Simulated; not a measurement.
Hs IV, configuration [Rn] 5f14 6d4 7s1 (the NIST ground configuration). Method: scalar-relativistic Kohn-Sham, PBE, spin-unpolarised, spherical densities, finite nucleus; Fermi nuclear charge, rms radius 5.97 fm (estimated from 0.836 A^(1/3) + 0.57 fm); computed with a radial shooting solver on a logarithmic mesh with Libxc functionals.

X-ray form factor f0, the Fourier transform of the density (f0(0) = 105):

sin(theta)/lambda (1/angstrom),f0 (electrons)
0.05,104.004
0.1,101.228
0.15,97.197
0.2,92.501
0.25,87.605
0.3,82.794
0.4,73.925
0.5,66.284
0.6,59.833
0.8,49.855
1,42.672
1.25,36.146
1.5,31.153
2,23.312

Run time: the run behind this took 0.2 s of wall time on one thread (processor not recorded).
